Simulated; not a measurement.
`C=[CH][SnH2][CH3]` → `C=[CH][SnH3]` + `[CH2]` (triplet) at 500 K and 1 bar (formal loss of a carbene).

Gas-phase electronic energies from the program, PBE0-D4/def2-TZVP geometries. CCSD(T)/CBS is the MP2 limit (def2-TZVPP, def2-QZVPP) plus CCSD(T) − MP2 in def2-TZVPP, frozen cores. This one scheme is used for every species. Triplets are unrestricted, without spin–orbit coupling. def2 core potentials past Kr. For Sn outer-core shells are correlated without core-valence functions, which leaves a few kJ/mol of doubt a bond. Each species was taken in one conformer, which may not be the lowest.

```csv
species,CCSD(T)/CBS energy (Eh),H − E (kJ/mol),S (J/(mol·K))
`C=[CH][SnH2][CH3]`,-332.95755,288.9,426.1
`C=[CH][SnH3]`,-293.68430,200.1,366.8
`[CH2]` (triplet),-39.09499,62.7,213.9
```

H − E and S are ideal-gas, rigid-rotor, harmonic terms from PBE0-D4/def2-TZVP, for one conformer and one mirror image of each species, with the whole ground term of open shells counted as degenerate. 1 Eh = 2625.50 kJ/mol, R = 8.31446 J/(mol·K).

Problem. By hand: ΔE, ΔH, ΔS and ΔG.

Solution. ΔE = (-293.68430) + (-39.09499) − (-332.95755) = 0.17826 Eh = 468.0 kJ/mol. Δ(H − E) = 200.1 + 62.7 − 288.9 = -26.1, so ΔH = 441.9 kJ/mol. ΔS = 366.8 + 213.9 − 426.1 = 154.6 J/(mol·K). ΔG = 441.9 − 500 × (154.6)/1000 = 364.6 kJ/mol.

Problem. By hand: the equilibrium constant, and the temperature at which ΔG would vanish if ΔH and ΔS stayed fixed.

Solution. log₁₀ K = −ΔG/(RT ln 10) = -38.1. ΔG = 0 at ΔH/ΔS = 2858 K, far beyond where these terms or the molecules hold.

The number of gas molecules changes by +1, which sets the sign of ΔS. A doubt of 5 kJ/mol in ΔE shifts log₁₀ K by 0.5 here. Other conformers and mirror images would add mixing entropy, several J/(mol·K) or more a flexible species. A triplet takes part, so the spin changes. These are equilibria of isolated gas molecules and say nothing of rates. Largest T1 diagnostic: 0.013 (customary marks: 0.02 for closed shells, 0.045 for open ones).

Wall-clock times of runs on species here (3 to 12 atoms): PBE0-D4/def2-TZVPP single point (3 runs), 0.5 to 2 s each on 2 to 4 threads; CCSD(T)/def2-QZVPP single point, 5.5 s on 2 threads; PBE0-D4/def2-TZVP relaxation (3 runs), 2.4 to 16 s each on 2 to 4 threads; MP2/def2-QZVPP single point (2 runs), 11 to 16 s each on 2 to 4 threads; CCSD(T)/def2-TZVPP single point (3 runs), 1 to 96 s each on 2 to 4 threads; PBE0-D4/def2-TZVP vibrational analysis (3 runs), 1.9 s to 1.9 min each on 2 to 4 threads. They ran on AMD EPYC 7R13 or Intel Xeon Platinum 8581C (where recorded). Some hosts were shared, and the program was a development build.
